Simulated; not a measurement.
Results of a calculation; reference values are marked as such.
Species: the actinium ion Ac1.9+. Configuration: [Hg] 6p(up 3, down 2.1) 7s2 (fractional occupations, a model configuration).

Code: a radial shooting solver on a logarithmic mesh with Libxc functionals. Model: scalar-relativistic Kohn-Sham, BLYP, spin-polarised, spherical densities, point nucleus.

Energy parts (eV):
part                       energy
total                  -699438.18
kinetic                 812778.85
electron-nucleus      -1760756.84
Hartree                 260659.67
exchange-correlation    -12119.86

Orbitals (lengths in bohr, moments of r in powers of bohr; r(90%) holds 90 % of the orbital's charge):
orbital  occ.  eigenvalue (eV)  r(90%)
1s up       1        -107151.5  0.0264
1s down     1        -107151.5  0.0264
2s up       1        -19795.25  0.0938
2s down     1        -19795.23  0.0938
2p up       3        -16617.67  0.0909
2p down     3        -16617.64  0.0909
3s up       1        -4949.145   0.228
3s down     1        -4949.124   0.228
3p up       3        -4059.778   0.238
3p down     3        -4059.755   0.238
3d up       5        -3250.832   0.223
3d down     5        -3250.809   0.223
4s up       1        -1242.529   0.483
4s down     1        -1242.494   0.483
4p up       3        -951.7991   0.524
4p down     3        -951.7623   0.524
4d up       5        -646.5393   0.559
4d down     5        -646.4989   0.559
4f up       7        -318.0961   0.590
4f down     7        -318.0532   0.590
5s up       1        -280.0983    1.01
5s down     1        -280.0069    1.01
5p up       3        -192.3378    1.15
5p down     3        -192.2482    1.15
5d up       5         -97.2807    1.40
5d down     5         -97.1359    1.40
6s up       1         -57.2706    2.24
6s down     1         -56.6869    2.24
6p up       3         -36.0082    2.73
6p down   2.1         -35.3868    2.75
7s up       1         -15.3492    5.06
7s down     1         -15.2424    5.08

The highest occupied level is 7s down at -15.242 eV. Summed over all electrons, <r^2> = 76.72 bohr^2, which gives a Langevin (diamagnetic) susceptibility term of -60.8 x 10^-6 cm^3/mol. The density falls to 0.001 e/bohr^3 at r = 4.91 bohr. Spin moment in Bohr magnetons: 0.9.

Cost: the run behind this took 0.45 s of wall time on one thread (processor not recorded).
